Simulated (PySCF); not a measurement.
Isomers C₈H₉N:

A. SMILES C(#CC(=C)C)[C@H](C)C#N
B. 2-vinylaniline (C=Cc1ccccc1N)
C. SMILES c1(/N=C\C)ccccc1

Spectrum 1. ¹³C{¹H} NMR (computed): δ 149.1 (C), 140.4 (CH), 135.2 (CH), 133.0 (CH), 126.9 (C), 122.7 (CH), 121.0 (CH2), 118.1 (CH).

Spectrum 2. ¹³C{¹H} NMR (computed): δ 134.1 (C), 130.9 (CH2), 123.2 (C), 93.4 (C), 91.7 (C), 26.5 (CH3), 22.8 (CH3), 18.3 (CH).

Spectrum 3. ¹³C{¹H} NMR (computed): δ 163.9 (CH), 155.7 (C), 134.5 (CH), 126.9 (CH), 121.4 (CH), 20.9 (CH3).

Method: σ from GIAO-PBE0/pcSseg-1, geometry: GFN2-xTB, in PySCF 2.14 (no relativistic terms, one conformer, equivalent nuclei averaged, no solvent model).

δ = σ(ref) − σ, references computed at the same level: ¹³C (186.93 ppm) against TMS. Shifts are as computed. Against solution values, carbons near 30 ppm lie about +3 ppm off and those near 130 ppm about +5 ppm. Of 1211 compounds with measured shifts, 218 miss one by over three times the rms of a fit or turn the order of signals round; such compounds aren't used in these exercises.

Match each spectrum to its structure.

Results:

1–B, 2–A, 3–C.

- Spectrum 1 (B): 8 ¹³C signals; δC 149.1 is an aromatic carbon bearing nitrogen; δC 140.4 is an alkene CH.
- Spectrum 2 (A): 8 ¹³C signals; δC 134.1 is a fully substituted alkene carbon; δC 130.9 is a terminal =CH2 carbon.
- Spectrum 3 (C): 6 ¹³C signals; δC 155.7 is an aromatic carbon bearing nitrogen; δC 134.5 is an aromatic CH.

Time and hardware: 3 timed runs behind this (PBE0/pcSseg-1 NMR shielding; inputs of 18 atoms) took 35 s to 2.6 min of wall time each, on one thread of Arm Neoverse N1 or Intel Xeon at 2.5 GHz (where recorded). Some hosts were shared with other jobs.
